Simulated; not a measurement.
The americium ion Am4+, 91 electrons, occupied as [Rn] 5f5. Method: Dirac Kohn-Sham, PBE, spin-unpolarised, spherical densities, finite nucleus; open shells are shared between the two j in proportion to 2j + 1; Fermi nuclear charge, rms radius 5.9048 fm; computed with a radial shooting solver on a logarithmic mesh with Libxc functionals.

Normalised radial functions P(r) = r R(r) (large component), r in bohr:

```
   r/bohr * 5d5/2, o 6p1/2, + 5f5/2 (the largest magnitude, 1.24, reaches the edge; | marks zero, & curves that meet)
 0.001467                             &
 0.002278                             &o
 0.003536                             &o
 0.005491                             & o
 0.008458                             & o
  0.01313                             &  o
  0.02039                             +*  o
  0.03166                             +  o*
  0.04916                             o+     *
  0.07633                        o    | +        *
   0.1185                         o   |     +*
   0.1826                      *      |    o    +
   0.2835              *              |     o  +
   0.4402                    o     +  |    *
   0.6834           +           o     |                          *
    1.061        +                    |                o  *
    1.648                +            |    *             o
    2.558                         +   *     o
    3.941                            +*o
```

5d5/2: eigenvalue -150.96 eV, 2 radial nodes at r = 0.152, 0.411 bohr, <r> = 0.832 bohr, 90 % of the charge inside 1.21 bohr. 6p1/2: eigenvalue -71.195 eV, 4 radial nodes at r = 0.0495, 0.147, 0.340, 0.763 bohr, <r> = 1.49 bohr, 90 % of the charge inside 2.12 bohr. 5f5/2: eigenvalue -45.136 eV, 1 radial node at r = 0.406 bohr, <r> = 1.17 bohr, 90 % of the charge inside 1.84 bohr.

Time and hardware: the run behind this took 0.19 s of wall time on one thread (processor not recorded).
